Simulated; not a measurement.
All-electron atom: Ru I in [Kr] 4d7 5s1. Method: Dirac Kohn-Sham, Wu-Cohen GGA, spin-unpolarised, spherical densities, point nucleus; open shells fill j = l - 1/2 first; computed with a radial shooting solver on a logarithmic mesh with Libxc functionals.

Spin-orbit splittings of the eigenvalues, e(l+1/2) - e(l-1/2), with zeta = 2 splitting/(2l+1) and mean radii in bohr:

shell	occ.	splitting (eV)	zeta (eV)	<r> j=l-1/2	<r> j=l+1/2
2p	6	130.9	87.30	0.1236	0.1284
3p	6	22.22	14.81	0.3958	0.4065
3d	10	4.328	1.731	0.3822	0.3857
4p	6	3.400	2.266	1.107	1.139
4d	7	0.3214	0.1286	1.689	1.718

Run time: the run behind this took 0.13 s of wall time on one thread (processor not recorded).
